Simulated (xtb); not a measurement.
The xtb input:
```
$ xtb mol.xyz --gfn 2 --chrg -1 --uhf 1 --alpb cs2 --json

# file mol.xyz
4

Sb     0.00190000    -0.00510000     0.74390000
H     -0.87650000    -1.04080000    -0.25290000
H     -0.46500000     1.28180000    -0.23730000
H      1.33960000    -0.23590000    -0.25370000
```

Q: What is the computed total energy (GFN2-xTB with ALPB(cs2) in xtb)?

A: -3.8500 Eh

Q: Estimate the partial charges in atom order that GFN2-xTB with ALPB(cs2) returns for this input.

A: Sb1 -0.22, H2 -0.26, H3 -0.26, H4 -0.26. The odd electron is smeared almost evenly (0.53 and 0.47) over two near-degenerate orbitals, which keeps the three H alike at this unrelaxed, nearly threefold geometry.
